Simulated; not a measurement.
GaMe2F (C2H6FGa). Charge 0, multiplicity 1. Geometry B3LYP-D4/def2-SVP; atoms count from 1.

```xyz
10

Ga   -0.463   -0.137   -0.230
C    -0.617    1.432    0.948
H    -0.043    2.277    0.534
H    -0.214    1.216    1.950
H    -1.671    1.732    1.039
C     1.033   -1.308   -0.742
H     1.363   -1.902    0.126
H     1.897   -0.721   -1.092
H     0.716   -1.996   -1.540
F    -2.002   -0.592   -0.993
```

(1) Estimate the Mulliken populations from the PBE0/def2-TZVP orbitals of the program.

(2) And the Mayer bond orders between heavy atoms (over 0.3)?

Answers

(1) 
| atom | charge (e) |
| --- | --- |
| Ga1 | 0.68 |
| C2 | -0.59 |
| H3 | 0.15 |
| H4 | 0.15 |
| H5 | 0.16 |
| C6 | -0.59 |
| H7 | 0.15 |
| H8 | 0.15 |
| H9 | 0.16 |
| F10 | -0.41 |
Mulliken values depend strongly on the basis.

(2) Ga1–C2 0.99 (1.97 Å); Ga1–C6 0.99 (1.97 Å); Ga1–F10 0.96 (1.78 Å).
